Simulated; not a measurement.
Values are calculated unless marked as measured or tabulated.
Numerical settings for neutral radon, [Rn]. Code: a radial shooting solver on a logarithmic mesh with Libxc functionals. Model: scalar-relativistic Kohn-Sham, PBE, spin-unpolarised, spherical densities, finite nucleus; Fermi nuclear charge, rms radius 5.6915 fm. The defaults (mesh step 0.008 in ln r, mesh end at 40 bohr or more with all orbitals vanishing there, Anderson mixing 0.5 over 9 steps, residual threshold near 1e-9 with the energy settled to 1e-9 hartree or 1e-11 of itself, here a cap of 84 iterations) give E = -23547.384 hartree and 6p at -7.717 eV in 14 iterations. Run on one thread of a shared host, so times are rough (Arm Neoverse V1): 0.17 s of CPU time, 0.17 s wall, 14 iterations on 2440 mesh points. One setting is changed at a time: mesh step in ln r 0.12; mesh step in ln r 0.03; mesh step in ln r 0.003; mesh end (bohr) 400; mesh end (bohr) 8; residual threshold 1e-05; residual threshold 0.001; mixing 0.2; linear mixing, mixing 0.5; linear mixing, mixing 1; mixing history 3; iteration cap 8. Which runs fail to converge, and which converge to a wrong energy?

Answer. Not converged within the cap: mesh step in ln r 0.12; linear mixing, mixing 1; iteration cap 8. Settings that end as converged yet miss the energy by more than 1 mhartree: mesh end (bohr) 8 (+0.00136 hartree).
